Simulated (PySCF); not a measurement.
A side-by-side comparison of computed properties.

First species: C6H14NP.
InChI=1S/C6H14NP/c1-5-6-8(4)7(2)3/h5H,1,6H2,2-4H3

Second species: C8H8ClF.
Numbering: `[CH3:1][C:2]1=[CH:3][C@@H:4]2[CH:5]=[CH:6][C@@:7]1([F:8])[C@@H:9]2[Cl:10]` (hydrogens: H11, H12, H13 on C1; H14 on C3; H15 on C4; H16 on C5; H17 on C6; H18 on C9)

Levels: PBE0/pcSseg-1 for HOMO energy, LUMO energy and HOMO–LUMO gap. Geometries: GFN2-xTB. All species are isolated and taken at one optimised geometry, non-relativistic unless stated; the electronic structure was computed with PySCF and density fitting.

The conformers computed, where there is a choice (atom-mapped SMILES and torsion angles):
- `[CH2:1]=[CH:2][CH2:3][P:4]([CH3:5])[N:6]([CH3:7])[CH3:8]`: C1–C2–C3–P4 112°, C2–C3–P4–C5 -64°, C3–P4–N6–C7 161°

The conformers of `CC1=C[C@@H]2C=C[C@@]1(F)[C@@H]2Cl` aren't listed.

Values for the first species:

```
HOMO energy   : -5.60 eV
LUMO energy   : 0.19 eV
HOMO–LUMO gap : 5.79 eV
```

(1) Estimate the same properties for the second species, and the change in each.

Results:

(1) 
```csv
property,first,second,second less first
HOMO energy,-5.60 eV,-6.78 eV,-1.18 eV
LUMO energy,0.19 eV,-0.78 eV,-0.97 eV
HOMO–LUMO gap,5.79 eV,6.00 eV,+0.21 eV
```

Time and hardware: of two timed runs behind this (PBE0/pcSseg-1 NMR shielding; inputs of 18 to 22 atoms), the shorter needed 42 s of wall time and the longer 72 s, on one thread of Arm Neoverse V2 (where recorded). Some hosts were shared, so the times are rough.
